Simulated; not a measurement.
Species: C4H8S, SMILES `CSC1CC1` (C–S–C–C torsion 76°) (charge 0, multiplicity 1), formula C₄H₈S.

### Question
How many basis functions does the program with frozen-core CCSD(T)/def2-TZVPP // B3LYP-D3(BJ)/def2-TZVP use, how many core orbitals are frozen, and how many electrons are correlated?

### Answer
278 basis functions and 9 frozen orbitals, which leaves 30 correlated electrons. Core time is of the order of minutes.
